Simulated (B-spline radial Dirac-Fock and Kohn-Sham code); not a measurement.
# X-ray scattering factor of Pa⁸³⁺

System: the Pa⁸³⁺ ion in the configuration [He] 2s2 2p4.

Input of the calculation (task.json; shells as n, l, electrons):

```json
{"items": [{
  "Z": 91,
  "q": 83,
  "cfg": [[1, 0, 2], [2, 0, 2], [2, 1, 4]],
  "A": 231,
  "rrms": 5.6995,
  "do": ["scatter"],
  "s": [0.0, 0.05, 0.1, 0.15, 0.2, 0.25, 0.3, 0.35, 0.4, 0.45, 0.5, 0.6, 0.7, 0.8, 0.9, 1.0, 1.1, 1.2, 1.4, 1.6, 1.8, 2.0, 2.5, 3.0, 3.5, 4.0, 5.0, 6.0],
  "pz": [0, 0.1, 0.2, 0.3, 0.4, 0.5, 0.6, 0.8, 1.0, 1.2, 1.4, 1.6, 1.8, 2.0, 2.5, 3.0, 4.0, 5.0, 7.0, 10.0, 15.0, 20.0, 30.0, 40.0, 60.0, 100.0],
  "hv_scatter": [1000, 2000, 5000, 10000, 20000, 30000, 500000, 1000000]
}]}
```

Command: `python xray_run.py task.json out`

Method: Dirac-Fock orbitals of the configuration average with a finite nucleus. Computed with a radial atomic solver. f₀ is the Fourier transform of the spherical electron density, S the Waller-Hartree incoherent function, and s = sin θ/λ.

```
s (Å⁻¹)     f₀      S
      0  8.000  0.000
   0.05  8.000  0.001
    0.1  7.998  0.002
   0.15  7.996  0.005
    0.2  7.994  0.008
   0.25  7.990  0.013
    0.3  7.986  0.018
   0.35  7.981  0.025
    0.4  7.975  0.032
   0.45  7.968  0.041
    0.5  7.961  0.051
    0.6  7.944  0.073
    0.7  7.923  0.099
    0.8  7.900  0.128
    0.9  7.874  0.162
      1  7.845  0.199
    1.1  7.813  0.240
    1.2  7.778  0.284
    1.4  7.700  0.383
    1.6  7.611  0.495
    1.8  7.512  0.618
      2  7.404  0.752
    2.5  7.098  1.127
      3  6.748  1.543
    3.5  6.368  1.985
      4  5.968  2.434
      5  5.157  3.303
      6  4.387  4.073
```

f₀ starts at the number of electrons, 8. The sum of ⟨r²⟩ over the electrons is 0.02139 bohr².
